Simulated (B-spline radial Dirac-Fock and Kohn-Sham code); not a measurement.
At: non-radiative channels of the 4d3/2 vacancy

System: the At atom, 1s2 2s2 2p6 3s2 3p6 3d10 4s2 4p6 4d10 4f14 5s2 5p6 5d10 6s2 6p5.

Calculated with an atomic code on a B-spline grid, using one-electron (LDA, Dirac) transition rates at Dirac-Fock energies. Kinetic energies are configuration averages from the vacuum level; the two-hole energies are estimated from single-hole states.

```tsv
transition	kinetic energy (eV)	width (meV)	share (%)
N4-N6N6	81.42	438	6.3
N4-N6N7	86.82	1420	20.5
N4-N7N7	93.99	26.9	0.4
N4-N6O1	98.09	664	9.6
N4-N7O1	104.4	54.6	0.8
N4-N6O2	151.0	558	8.1
N4-N7O2	157.1	99.8	1.4
N4-N6O3	–	747	10.8
N4-N7O3	–	48.3	0.7
N4-N6O4	261.0	674	9.8
N4-N6O5	265.1	696	10.1
N4-N7O4	267.1	746	10.8
N4-O1O4	268.8	68.9	1.0
N4-N7O5	271.5	31.3	0.5
N4-N6P1	289.8	101	1.5
N4-N6P2	303.7	54.6	0.8
N4-N6P3	307.6	65.0	0.9
N4-O2O4	322.4	41.9	0.6
N4-O3O4	–	87.3	1.3
N4-O4O4	428.3	48.7	0.7
N4-O4O5	432.1	95.7	1.4
```

A dash stands for an energy that rests on an unreliable hole state.

Coster-Kronig rates are the weakest part of this model and often come out 1.5 to 2.5 times too large. The listed channels hold 98 % of the non-radiative rate. Summed by principal shells, of 6.91 eV in all: NNO 62.5 %, NNN 27.2 %, NOO 6.2 %, NNP 3.7 %, NOP 0.4 %.
